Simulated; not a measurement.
Isolated molecules relaxed with PBE0-D4/def2-TZVP; ΔE leaves out vibrations. CCSD(T)/CBS adds triple-zeta CCSD(T) − MP2 to the extrapolated MP2 energy (def2 sets, frozen cores). Functionals use def2-TZVPP. B3LYP here is the variant with VWN-RPA as its local correlation; programs differ in this. One conformer a species, not always the lowest.

`[NH2][AlH][SiH](F)[SiH3]` + `CC(C)C=O` → `C[CH](C)[AlH][NH2]` + `O=C[SiH](F)[SiH3]`  (formal exchange of groups at the Al–Si bond)

| species | B3LYP energy (Eh) |
| --- | --- |
| `[NH2][AlH][SiH](F)[SiH3]` | -980.47698 |
| `CC(C)C=O` | -232.55853 |
| `C[CH](C)[AlH][NH2]` | -417.66520 |
| `O=C[SiH](F)[SiH3]` | -795.35414 |

Q: Work out ΔE.

A: ΔE = (-417.66520) + (-795.35414) − (-980.47698) − (-232.55853) = 0.01617 Eh = +42.5 kJ/mol. CCSD(T)/CBS gives +42.4 kJ/mol.

Largest T1 diagnostic among the species: 0.015.

In def2-TZVPP, CCSD(T) changes the Hartree–Fock value by −5.6 kJ/mol (the triples alone add −0.6 kJ/mol) and MP2 changes it by −10.4 kJ/mol.

Wall times of runs on species here: PBE0-D4/def2-TZVP vibrational analysis (2 runs), 2.2 to 3.3 min each. They ran on 2 to 4 threads of AMD EPYC 7R13 or Intel Xeon Platinum 8375C, plus one NVIDIA H100 GPU for one of the runs. Shared hosts and GPUs; development build.
